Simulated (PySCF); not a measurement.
Isomers of C7H11N, mass 109.089 u with the commonest isotopes. The calculation used PBE0/pcSseg-1 in PySCF (dipole) on a GFN2-xTB geometry, gas phase. One conformer each, none proved a minimum here; rigid rotors.

Question: Order these by out-of-plane moment Σ m c² = (Ia + Ib − Ic)/2, smallest first.
A. `[CH2:1]=[CH:2]/[CH:3]=[N:4]/[CH:5]1[CH2:6][CH2:7][CH2:8]1` with C1–C2–C3–N4 179°, C3–N4–C5–C6 131°, N4–C5–C6–C7 128°, C5–C6–C7–C8 -12°, C6–C7–C8–C5 12°, N4–C5–C8–C7 -128°
B. `[H]/[N:4]=[CH:3]/[C:2](=[CH2:1])[CH:5]=[C:6]([CH3:7])[CH3:8]` with C1–C2–C3–N4 175°, C1–C2–C5–C6 39°
C. `[CH2:1]=[C:2]([CH3:3])[C@H:4]1[CH:5]=[N:6][CH2:7][CH2:8]1` with C1–C2–C4–C5 -32°
D. `[N:1]#[C:2][CH2:3][CH2:4][CH:5]1[CH2:6][CH2:7][CH2:8]1` with C2–C3–C4–C5 65°, C3–C4–C5–C6 176°, C4–C5–C6–C7 -131°, C5–C6–C7–C8 11°, C6–C7–C8–C5 -11°, C4–C5–C8–C7 130°
E. `[CH:1]1=[C:2]([N:3]2[CH2:4][CH2:5][CH2:6][CH2:7]2)[CH2:8]1` with C1–C2–N3–C4 18°, C2–N3–C4–C5 160°, N3–C4–C5–C6 -28°, C4–C5–C6–C7 38°, C5–C6–C7–N3 -34°
F. `[CH2:1]=[N:2][C:3](=[CH2:4])[CH2:5]/[CH:6]=[CH:7]/[CH3:8]` with C1–N2–C3–C4 -57°, N2–C3–C5–C6 -78°, C3–C5–C6–C7 102°
G. `[CH2:1]=[CH:2]/[CH:3]=[N:4]/[C:5]([CH3:6])=[CH:7]\[CH3:8]` with C1–C2–C3–N4 3°, C3–N4–C5–C6 2°

Answer: G (3.28 u·Å²), E (14.54 u·Å²), B (16.86 u·Å²), A (20.33 u·Å²), F (31.03 u·Å²), C (40.55 u·Å²), D (49.81 u·Å²).

Question: Order these by dipole moment, smallest first.
A. `[CH2:1]=[C:2]([CH3:3])[C@H:4]1[CH:5]=[N:6][CH2:7][CH2:8]1` with C1–C2–C4–C5 -32°
B. `[CH:1]1=[C:2]([N:3]2[CH2:4][CH2:5][CH2:6][CH2:7]2)[CH2:8]1` with C1–C2–N3–C4 18°, C2–N3–C4–C5 160°, N3–C4–C5–C6 -28°, C4–C5–C6–C7 38°, C5–C6–C7–N3 -34°
C. `[CH2:1]=[CH:2]/[CH:3]=[N:4]/[C:5]([CH3:6])=[CH:7]\[CH3:8]` with C1–C2–C3–N4 3°, C3–N4–C5–C6 2°
D. `[N:1]#[C:2][CH2:3][CH2:4][CH:5]1[CH2:6][CH2:7][CH2:8]1` with C2–C3–C4–C5 65°, C3–C4–C5–C6 176°, C4–C5–C6–C7 -131°, C5–C6–C7–C8 11°, C6–C7–C8–C5 -11°, C4–C5–C8–C7 130°
E. `[CH2:1]=[CH:2]/[CH:3]=[N:4]/[CH:5]1[CH2:6][CH2:7][CH2:8]1` with C1–C2–C3–N4 179°, C3–N4–C5–C6 131°, N4–C5–C6–C7 128°, C5–C6–C7–C8 -12°, C6–C7–C8–C5 12°, N4–C5–C8–C7 -128°
F. `[H]/[N:4]=[CH:3]/[C:2](=[CH2:1])[CH:5]=[C:6]([CH3:7])[CH3:8]` with C1–C2–C3–N4 175°, C1–C2–C5–C6 39°

Answer: C (0.93 D), E (1.28 D), F (1.48 D), A (2.36 D), B (2.63 D), D (3.95 D).

Question: Order these by radius of gyration √(Σ m r²/M), smallest first.
A. `[CH2:1]=[C:2]([CH3:3])[C@H:4]1[CH:5]=[N:6][CH2:7][CH2:8]1` with C1–C2–C4–C5 -32°
B. `[CH2:1]=[N:2][C:3](=[CH2:4])[CH2:5]/[CH:6]=[CH:7]/[CH3:8]` with C1–N2–C3–C4 -57°, N2–C3–C5–C6 -78°, C3–C5–C6–C7 102°
C. `[CH2:1]=[CH:2]/[CH:3]=[N:4]/[C:5]([CH3:6])=[CH:7]\[CH3:8]` with C1–C2–C3–N4 3°, C3–N4–C5–C6 2°
D. `[H]/[N:4]=[CH:3]/[C:2](=[CH2:1])[CH:5]=[C:6]([CH3:7])[CH3:8]` with C1–C2–C3–N4 175°, C1–C2–C5–C6 39°
E. `[CH:1]1=[C:2]([N:3]2[CH2:4][CH2:5][CH2:6][CH2:7]2)[CH2:8]1` with C1–C2–N3–C4 18°, C2–N3–C4–C5 160°, N3–C4–C5–C6 -28°, C4–C5–C6–C7 38°, C5–C6–C7–N3 -34°
F. `[CH2:1]=[CH:2]/[CH:3]=[N:4]/[CH:5]1[CH2:6][CH2:7][CH2:8]1` with C1–C2–C3–N4 179°, C3–N4–C5–C6 131°, N4–C5–C6–C7 128°, C5–C6–C7–C8 -12°, C6–C7–C8–C5 12°, N4–C5–C8–C7 -128°

Answer: A (1.973 Å), E (2.025 Å), D (2.180 Å), B (2.215 Å), C (2.239 Å), F (2.429 Å).

```
              SMILES  point group  Ia (u·Å²)  Ib (u·Å²)  Ic (u·Å²)      κ  μa (D)  μb (D)  μc (D)
      C=C/C=N/C1CCC1           Cs      59.90     603.96     623.19  -0.99    0.46    0.01    1.20
     C=NC(=C)C/C=C/C           C1     151.17     415.09     504.20  -0.82    0.52    0.68    1.11
  C=C(C)[C@H]1C=NCC1           C1     120.30     344.99     384.19  -0.90    1.69    1.65    0.15
     C1=C(N2CCCC2)C1           C1      98.64     363.12     432.68  -0.89    2.62    0.09    0.22
[H]/N=C/C(=C)C=C(C)C           C1     151.34     383.72     501.35  -0.73    0.25    1.43    0.27
    C=C/C=N/C(C)=C\C      near Cs     161.95     388.18     543.56  -0.66    0.05    0.93    0.01
         N#CCCC1CCC1           C1     109.74     474.95     485.07  -0.99    2.62    2.83    0.85
```

Run times: 7 timed runs behind this (PBE0/pcSseg-1 NMR shielding; inputs of 19 atoms) took 25 to 79 s of wall time each (median 33 s), on one thread of various Arm Neoverse and Intel Xeon processors (where recorded). Some hosts were shared with other jobs.
